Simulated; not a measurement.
Program: an electronic-structure code. Geometries: PBE0-D4/def2-TZVP. ΔE: electronic, gas phase. CCSD(T)/CBS adds triple-zeta CCSD(T) − MP2 to the extrapolated MP2 energy (def2 sets, frozen cores). DFT in def2-TZVPP. B3LYP here is the variant with VWN-RPA as its local correlation; programs differ in this. Each species was taken in one conformer, which may not be the lowest.

`CBN([SiH3])[SiH3]` + `OC(O)F` → `OC(O)(F)[SiH3]` + `CBN[SiH3]`  (formal exchange of groups at the Si–N bond)

`CBN([SiH3])[SiH3]`:

```xyz
15

C     0.823    0.108    2.113
B     0.866    0.424    0.582
N    -0.082    0.026   -0.397
Si    0.309    0.547   -2.026
Si   -1.547   -0.897   -0.159
H    -0.021   -0.487    2.460
H     1.748   -0.406    2.399
H     0.836    1.049    2.675
H     1.799    1.074    0.168
H     0.323    2.028   -2.121
H    -0.747    0.012   -2.928
H     1.625    0.011   -2.451
H    -1.773   -1.166    1.279
H    -1.457   -2.187   -0.891
H    -2.702   -0.136   -0.702
```

`OC(O)F`:

```xyz
7

O     0.558   -0.025    1.058
C     0.251    0.124   -0.279
O    -1.072   -0.088   -0.555
F     1.026   -0.796   -0.913
H     0.045    0.621    1.552
H     0.504    1.114   -0.673
H    -1.312   -0.949   -0.190
```

`OC(O)(F)[SiH3]`:

Z-matrix (Å, degrees):
```
C
O 1 1.392
F 1 1.375 2 103.2
O 1 1.373 2 111.9 3 -117.6
Si 1 1.928 2 113.8 3 118.1
H 2 0.963 1 107.8 3 176.5
H 4 0.968 1 107.7 2 51.9
H 5 1.482 1 107.7 2 -61.2
H 5 1.482 1 110.3 2 177.4
H 5 1.487 1 107.2 2 57.1
```

`CBN[SiH3]`:

Z-matrix (Å, degrees):
```
C
B 1 1.567
H 1 1.096 2 109.8
H 1 1.094 2 115.7 3 -122.1
H 1 1.095 2 109.9 3 115.5
N 2 1.407 1 122.4 3 121.5
H 2 1.203 1 120.0 3 -58.4
Si 6 1.744 2 127.3 1 0.0
H 6 1.009 2 116.8 1 -179.9
H 8 1.486 6 111.6 2 -60.8
H 8 1.486 6 111.5 2 60.4
H 8 1.486 6 107.1 2 179.8
```

```csv
level,ΔE (kcal/mol),difference from CCSD(T)/CBS
PBE-D4,14.2,-3.1
r2SCAN-D4,15.7,-1.6
PBE0-D4,16.3,-1.0
B3LYP-D4,16.1,-1.2
ωB97X-V,16.0,-1.3
ωB97M-V,16.1,-1.2
B2PLYP,16.5,-0.8
PBE,13.4,-3.9
r2SCAN,15.4,-1.9
PBE0,15.5,-1.8
B3LYP,14.9,-2.4
HF/def2-TZVPP,19.3,2.0
MP2/def2-TZVPP,19.1,1.8
SCS-MP2/def2-TZVPP,18.8,1.5
CCSD/def2-TZVPP,18.1,0.8
CCSD(T)/def2-TZVPP,17.9,0.6
HF/def2-QZVPP,19.6,2.3
MP2/def2-QZVPP,18.8,1.5
SCS-MP2/def2-QZVPP,18.5,1.2
HF/CBS(def2),19.6,2.3
MP2/CBS(def2),18.5,1.2
CCSD/CBS(def2),17.5,0.2
CCSD(T)/CBS,17.3,0
```

Largest T1 diagnostic among the species: 0.013.

From PBE to PBE0 (25 % exact exchange), in def2-TZVPP and without D4, ΔE moves by +2.2 kcal/mol. The D4 term adds +1.3 kcal/mol with B3LYP and +0.7 kcal/mol with PBE0; it sums over pairs of atoms, weighted by their polarisabilities, and B3LYP, whose exchange is more repulsive, gets the larger term.

CCSD(T)/CBS has its own doubt, a few kJ/mol and more with outer-core shells, so smaller differences from it don't rank the levels.

Wall times of runs on species here (7 to 15 atoms): PBE-D4/def2-TZVPP single point (4 runs), 1.8 to 7 s each on 2 to 4 threads, plus one NVIDIA H100 GPU for one of the runs; r2SCAN-D4/def2-TZVPP single point (4 runs), 3.5 to 9 s each on 2 to 4 threads, plus one NVIDIA H100 GPU for one of the runs; MP2/def2-QZVPP single point (4 runs), 12 to 26 s each on 2 to 4 threads, plus one NVIDIA H100 GPU for one of the runs; PBE0-D4/def2-TZVP vibrational analysis (3 runs), 60 s to 3.5 min each on 2 threads, plus one NVIDIA H100 GPU for one of the runs. They ran on various AMD EPYC and Arm Neoverse processors. The hosts and some GPUs were shared, so the times are rough. The program was a development build.
